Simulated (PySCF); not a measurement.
**Orbital energies, ionisation energy and electron affinity**

(H2In-mu-NCS)2, C₂H₄In₂N₂S₂.
Structure used (PBE0-D3(BJ)/def2-SVP), in Å, numbered top down from 1:
```
atom  x, y, z in Å
In1    0.542    0.944   -1.365
H2    -0.684    2.032   -1.848
H3     2.129    0.500   -1.818
N4     0.551    1.002    0.906
C5     0.989    1.829    1.675
S6     1.555    2.903    2.676
In7   -0.517   -0.957    1.366
H8     0.710   -2.043    1.850
H9    -2.102   -0.506    1.817
N10   -0.523   -1.014   -0.906
C11   -0.975   -1.846   -1.660
S12   -1.559   -2.928   -2.643
```

Level: PBE0/def2-SVPD (PySCF). Frontier orbitals with their largest atomic shares (Löwdin; up to four atoms above 4 %):

| orbital | ε (eV) | main atoms |
| --- | --- | --- |
| HOMO−3 | -8.07 | S12 30 %, S6 28 %, C11 11 %, C5 10 % |
| HOMO−2 | -7.94 | S6 25 %, S12 23 %, N4 10 %, N10 9 % |
| HOMO−1 | -7.68 | S12 30 %, S6 28 %, N10 12 %, N4 11 % |
| HOMO | -7.59 | ? |
| LUMO | -1.91 | S12 13 %, S6 13 %, C11 12 %, C5 12 % |
| LUMO+1 | -1.31 | In1 16 %, C5 14 %, C11 14 %, In7 13 % |
| LUMO+2 | -1.25 | In7 28 %, In1 24 %, N10 6 %, N4 6 % |

Question: What vertical ionisation energy does ΔSCF give, and how far is −ε(HOMO) from it?

Answer: ΔSCF: 9.04 eV (872 kJ/mol; threshold wavelength 137 nm); ⟨S²⟩ of the doublet left behind is 0.762, against 0.75 for a pure doublet. −ε(HOMO) is 7.59 eV, 1.45 eV below it. For the exact functional −ε(HOMO) would equal the first vertical ionisation energy; PBE0 (global hybrid, 25 % exact exchange) falls short of its own ΔSCF value by 16 %.

Question: On which atoms does the HOMO lie?

Answer: S6 (sulfur bonded to C) 26 %, S12 (sulfur bonded to C) 23 %, N4 (nitrogen bonded to C and 2 In) 11 %, N10 (nitrogen bonded to C and 2 In) 10 %, so no atom holds as much as 40 %. The HOMO−1 lies 0.09 eV lower.

Question: And the vertical electron affinity, the fundamental gap, Mulliken's electronegativity and the hardness (with the factor ½)?

Answer: EA = 0.60 eV by ΔSCF (−ε(LUMO) = 1.91 eV). IE − EA = 8.44 eV against an orbital gap of 5.68 eV; (IE + EA)/2 = 4.82 eV; (IE − EA)/2 = 4.22 eV. Parr's electrophilicity index (IE + EA)²/[8(IE − EA)] is 1.38 eV.

Question: Shift the occupied levels rigidly so that −ε(HOMO) equals the ΔSCF value. What binding energies result?

Answer: The shift is +1.45 eV: HOMO 9.04, HOMO−1 9.13, HOMO−2 9.39, HOMO−3 9.52 eV. A rigid shift is only a rough guide to the deeper ionisations.

Question: The lowest singlet excitation (vertical TDDFT, same level) lies at 4.31 eV. How far is it below IE − EA?

Answer: IE − EA = 8.44 eV, so by 4.13 eV.

Question: What kinetic energy would electrons from this vertical process carry with He II light (40.814 eV)?

Answer: 40.81 − 9.04 = 31.77 eV.

Isolated species at its PBE0-D3(BJ)/def2-SVP geometry (one conformer only). Atoms past krypton carry effective core potentials; spin–orbit coupling is left out.

Run time: the TDDFT PBE0/def2-SVPD run behind this (12 atoms in its input) needed 4.9 min of wall time on one thread of Arm Neoverse V1, with a peak memory of 1.2 GiB. The host was shared with other jobs, which can slow a run.
